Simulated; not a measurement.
Total energies of `Fc1cc(-c2sc(C(F)(F)F)cc2F)sc1-c1cc(F)c(-c2cc(F)c(C(F)(F)F)s2)s1` from the program at PBE-D4/def2-TZVP, gas phase (1 Eh = 27.2114 eV = 2625.5 kJ/mol). The reference geometry is relaxed at PBE-D4/def2-SVP.

```xyz
36

F     2.7151    0.4542   -2.6991
C     2.3106    0.8383   -1.4806
C     3.0362    1.7642   -0.7038
C     2.4250    2.0090    0.5260
C     2.8664    2.8846    1.5790
S     4.3263    3.8375    1.4353
C     4.0957    4.5347    3.0125
C     5.1139    5.4758    3.5820
F     6.2220    4.8251    4.0132
F     5.5238    6.3784    2.6594
F     4.6009    6.1467    4.6361
C     2.9523    4.0709    3.6359
C     2.2686    3.1420    2.8151
F     1.1246    2.5487    3.1825
S     0.9467    1.0753    0.6912
C     1.1413    0.3473   -0.8891
C     0.2070   -0.6033   -1.4255
C     0.2409   -1.2481   -2.6638
C    -0.8553   -2.1203   -2.8304
F    -1.0275   -2.8433   -3.9456
C    -1.7521   -2.1786   -1.7592
C    -2.9518   -2.9656   -1.6395
C    -3.4565   -3.9086   -2.5366
C    -4.6692   -4.4735   -2.0729
F    -5.3298   -5.4083   -2.7585
C    -5.1087   -3.9808   -0.8522
C    -6.3056   -4.4059   -0.0657
F    -6.1322   -5.6151    0.5238
F    -6.5691   -3.5133    0.9216
F    -7.4037   -4.5053   -0.8476
S    -3.9976   -2.7908   -0.2449
S    -1.1929   -1.1050   -0.4937
H     3.9722    2.2299   -1.0388
H     2.6167    4.3825    4.6323
H     1.0218   -1.0965   -3.4167
H    -2.9760   -4.1827   -3.4820
```

```json
{"state": "charge 0 singlet", "geometry": "reference", "energy (Eh)": "-3277.89407"}
{"state": "charge 1 doublet", "geometry": "reference", "energy (Eh)": "-3277.63898"}
{"state": "charge -1 doublet", "geometry": "reference", "energy (Eh)": "-3277.96535"}
{"state": "charge -1 doublet", "geometry": "relaxed at PBE-D4/def2-SVP", "energy (Eh)": "-3277.97028"}
{"state": "free F atom (doublet)", "geometry": "–", "energy (Eh)": "-99.66912"}
{"state": "free C atom (triplet)", "geometry": "–", "energy (Eh)": "-37.79597"}
{"state": "free S atom (triplet)", "geometry": "–", "energy (Eh)": "-397.93833"}
{"state": "free H atom (doublet)", "geometry": "–", "energy (Eh)": "-0.49962"}
```

Single mean-field runs in def2-TZVP are fitted with def2-universal-jkfit.

**Question.** Work out the vertical ionisation energy to the doublet.

**Answer.** E(charge 1 doublet) − E(charge 0 singlet) = -3277.63898 − (-3277.89407) = 0.25509 Eh = 6.94 eV. For comparison, −ε of the highest occupied level is 5.26 eV at this level, 1.68 eV less.

**Question.** Work out the vertical electron affinity, to the doublet.

**Answer.** E(charge 0 singlet) − E(charge -1 doublet) = -3277.89407 − (-3277.96535) = 0.07128 Eh = 1.94 eV. The basis lacks diffuse functions, which makes affinities too small.

**Question.** Give the fundamental gap IE − EA, the Mulliken electronegativity (IE + EA)/2 and the hardness (IE − EA)/2.

**Answer.** From the values in Eh: IE − EA = 0.25509 − 0.07128 = 0.18381 Eh = 5.00 eV; (IE + EA)/2 = 4.44 eV; (IE − EA)/2 = 2.50 eV. The HOMO–LUMO gap of the same run is 1.75 eV, 3.25 eV smaller than the fundamental gap.

**Question.** How much does the charge -1 doublet relax, and what is the adiabatic electron affinity?

**Answer.** Relaxation: -3277.96535 − (-3277.97028) = 0.00493 Eh = 0.13 eV. Adiabatic electron affinity: 0.07621 Eh = 2.07 eV, without zero-point energy. 

**Question.** What is the binding energy per atom against free atoms?

**Answer.** Atoms: 10 × (-99.66912) + 18 × (-37.79597) + 4 × (-397.93833) + 4 × (-0.49962) = -3270.77046 Eh. Binding: -3270.77046 − (-3277.89407) = 7.12361 Eh = 193.84 eV, or 5.38 eV for each of 36 atoms (no zero-point energy, no counterpoise term).

Time and hardware: 4 timed runs behind this (PBE-D4/def2-TZVP single point; inputs of 36 atoms) needed 9.5 to 15 s of wall time each, on one NVIDIA H100 GPU, with 2 threads of AMD EPYC 7R13. Launch command: `dft run in.yaml --threads 2 --pin off --events-out ev --progress --plain --max-ram 32768MiB --backend cuda --devices 0, --max-vram 18GiB`. The hosts and some GPUs were shared, and the program was a development build.
